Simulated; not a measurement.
`N[SiH2][SiH2]Cl` + ethylene → `C=C[SiH2][SiH2]Cl` + NH₃  (formal exchange of groups at the Si–N bond)

Isolated molecules relaxed with PBE0-D4/def2-TZVP; ΔE leaves out vibrations. CBS: MP2 limit from def2 TZ/QZ plus the TZ coupled-cluster correction, frozen cores. This one scheme is used for every species. Functionals use def2-TZVPP. Each species was taken in one conformer, which may not be the lowest.

CCSD(T)/CBS gives +0.40 eV.

Question: Another level gave +0.38 eV. Which?
A. B2PLYP/def2-TZVPP
B. BHLYP/def2-TZVPP
C. PBE-D4/def2-TZVPP
D. LDA (SPW92)/def2-TZVPP

Answer: D. LDA (SPW92) 0.38, BHLYP 0.49, B2PLYP 0.43, PBE-D4 0.33 eV.

Question: What do rigid-rotor, harmonic-oscillator terms from PBE0-D4/def2-TZVP frequencies (298.15 K, 1 bar) make of the CCSD(T)/CBS value? (Estimate.)

Answer: Computed: ΔZPE = -0.01 eV, ΔH = +0.41 eV, ΔS = -1 J/(mol·K), ΔG = +0.41 eV. Modes under 50 cm⁻¹ make the entropy rough.

Largest T1 diagnostic among the species: 0.011.

In def2-TZVPP, CCSD(T) changes the Hartree–Fock value by −0.15 eV (the triples alone add −0.03 eV) and MP2 changes it by −0.15 eV. Leaving LDA and LC-ωPBE aside and taking each functional with its dispersion term where it has one, the values, not all of them listed here, spread over 0.14 eV, from revPBE-D4 to CAM-B3LYP-D4.

CCSD(T)/CBS has its own doubt, a few kJ/mol and more with outer-core shells, so smaller differences from it don't rank the levels.

Wall-clock times of runs on species here (4 to 12 atoms): LC-wPBE/def2-TZVPP single point (3 runs), 0.65 to 4.2 s each on 2 threads; CCSD(T)/def2-TZVPP single point (4 runs), 1.6 s to 7.2 min each on 2 to 4 threads. They ran on AMD EPYC 7R13 or Arm Neoverse V1. The hosts were shared with other jobs. The program was a development build.
